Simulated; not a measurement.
Consider the cleavage of the B–B bond: `BB(N)O` + `NC(F)S` → `BNC(F)S` + `NBO`.

Computed with an electronic-structure code on PBE0-D4/def2-TZVP structures; ΔE is electronic, products minus reactants. CCSD(T)/CBS is the MP2 limit (def2-TZVPP, def2-QZVPP) plus CCSD(T) − MP2 in def2-TZVPP, frozen cores. This one scheme is used for every species. Each species was taken in one conformer, which may not be the lowest.

```json
{"species": "`BB(N)O`", "CCSD(T)/CBS(def2) energy (Eh)": "-182.53203"}
{"species": "`NC(F)S`", "CCSD(T)/CBS(def2) energy (Eh)": "-592.71608"}
{"species": "`BNC(F)S`", "CCSD(T)/CBS(def2) energy (Eh)": "-618.14040"}
{"species": "`NBO`", "CCSD(T)/CBS(def2) energy (Eh)": "-157.17416"}
```

Work out ΔE.

ΔE = (-618.14040) + (-157.17416) − (-182.53203) − (-592.71608) = -0.06645 Eh = -174.5 kJ/mol.

Largest T1 diagnostic among the species: 0.013.

In def2-TZVPP, CCSD(T) changes the Hartree–Fock value by −7.4 kJ/mol (the triples alone add −2.0 kJ/mol) and MP2 changes it by −14.1 kJ/mol.

Wall times of runs on species here: PBE0-D4/def2-TZVP vibrational analysis (3 runs), 62 to 85 s each. They ran on 2 threads of Arm Neoverse V2 or Intel Xeon at 2.8 GHz (where recorded). Some shared hosts; development build.
